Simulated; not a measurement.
Al2Br2Cl4, singlet, geometry from GFN2-xTB (such geometries of metal compounds can be far from the true shape); B3LYP/STO-3G.

The input:
Input:
```yaml
crystal:
  periodic: [false, false, false]
  atoms:
    - {symbol: Al, position_ang: [1.71715213, 0.00333849, -0.11548338]}
    - {symbol: Al, position_ang: [-1.68837501, -0.00361759, 0.12500865]}
    - {symbol: Br, position_ang: [-0.02291585, 1.78139618, -0.45752693]}
    - {symbol: Cl, position_ang: [2.08897660, 0.00004350, 1.87081272]}
    - {symbol: Cl, position_ang: [2.81622403, 0.01114722, -1.80459514]}
    - {symbol: Br, position_ang: [-0.01360795, -1.78373263, -0.45021681]}
    - {symbol: Cl, position_ang: [-1.77749826, 0.00983099, 2.14378603]}
    - {symbol: Cl, position_ang: [-3.01360150, -0.01850979, -1.39326023]}
basis:
  gaussian:
    orbitals: STO-3G
hamiltonian:
  xc: b3lyp
```

Task: Predict the main parts of the log of this run.

Result: 
```
Functional definition: B3LYP
943 factors; integrals over basis functions are off by at most 2.5e-5 eV
mean field evaluation 1: about -201145.7007 eV, gradient 4.3e1 eV
mean field evaluation 2: about -201145.9557 eV, gradient 4.6e1 eV
mean field evaluation 4: about -201153.5219 eV, gradient 2.2e-1 eV
mean field evaluation 8: about -201153.5173 eV, gradient 9.0e-4 eV
mean field -201153.51734500 eV, -7392.2554156775 hartree, gradient 5.3e-5 eV, S^2 0.000000; 0 other end points of the search recorded, 0 dependent functions left out
reference -201153.51758197 eV, -7392.2554243860 hartree; 82, 82 occupied and 8, 8 virtual orbitals, 943 factors
Total energy: -201153.51758197 eV, -7392.2554243860 hartree
```
